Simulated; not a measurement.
`F[SiH]([AlH2])[GeH3]` + `BO` → `OB[SiH](F)[AlH2]` + GeH₄ at 400 K and 1 bar (formal exchange of groups at the Si–Ge bond).

Calculated with an electronic-structure code (gas phase, PBE0-D4/def2-TZVP geometries, no zero-point term in ΔE). CCSD(T)/CBS adds triple-zeta CCSD(T) − MP2 to the extrapolated MP2 energy (def2 sets, frozen cores). This one scheme is used for every species. For Ge outer-core shells are correlated without core-valence functions, which leaves a few kJ/mol of doubt a bond. Scalar relativity is left out up to krypton. Each species was taken in one conformer, which may not be the lowest.

```json
{"species": "`F[SiH]([AlH2])[GeH3]`", "CCSD(T)/CBS energy (Eh)": "-2710.63746", "H − E (kJ/mol)": "166.2", "S (J/(mol·K))": "432.2"}
{"species": "`BO`", "CCSD(T)/CBS energy (Eh)": "-101.80414", "H − E (kJ/mol)": "108.2", "S (J/(mol·K))": "244.0"}
{"species": "`OB[SiH](F)[AlH2]`", "CCSD(T)/CBS energy (Eh)": "-733.93198", "H − E (kJ/mol)": "177.0", "S (J/(mol·K))": "424.1"}
{"species": "GeH₄", "CCSD(T)/CBS energy (Eh)": "-2078.49493", "H − E (kJ/mol)": "93.6", "S (J/(mol·K))": "231.8"}
```

H − E and S are ideal-gas, rigid-rotor, harmonic terms from PBE0-D4/def2-TZVP, for one conformer and one mirror image of each species. 1 Eh = 2625.50 kJ/mol, R = 8.31446 J/(mol·K).

**Question.** By hand: ΔE, ΔH, ΔS and ΔG.

**Answer.** ΔE = (-733.93198) + (-2078.49493) − (-2710.63746) − (-101.80414) = 0.01469 Eh = 38.6 kJ/mol. Δ(H − E) = 177.0 + 93.6 − 166.2 − 108.2 = -3.8, so ΔH = 34.8 kJ/mol. ΔS = 424.1 + 231.8 − 432.2 − 244.0 = -20.3 J/(mol·K). ΔG = 34.8 − 400 × (-20.3)/1000 = 42.9 kJ/mol.

**Question.** By hand: the equilibrium constant, and the temperature at which ΔG would vanish if ΔH and ΔS stayed fixed.

**Answer.** log₁₀ K = −ΔG/(RT ln 10) = -5.6. ΔH and −TΔS have one sign here, so there is no such temperature.

ΔH outweighs TΔS. A doubt of 5 kJ/mol in ΔE shifts log₁₀ K by 0.7 here. Other conformers and mirror images would add mixing entropy, several J/(mol·K) or more a flexible species. Modes under 60 cm⁻¹, often nearly free rotors, make the harmonic entropy too high. These are equilibria of isolated gas molecules and say nothing of rates. Largest T1 diagnostic: 0.014 (customary marks: 0.02 for closed shells, 0.045 for open ones).

Wall times of runs on species here (5 to 10 atoms): PBE0-D4/def2-TZVP relaxation (4 runs), 2.5 to 60 s each; PBE0-D4/def2-TZVP vibrational analysis (4 runs), 13 s to 2.5 min each. They ran on 2 to 4 threads of Intel Xeon Platinum 8488C or virtual AMD Turin (where recorded). Some hosts were shared, and the program was a development build.
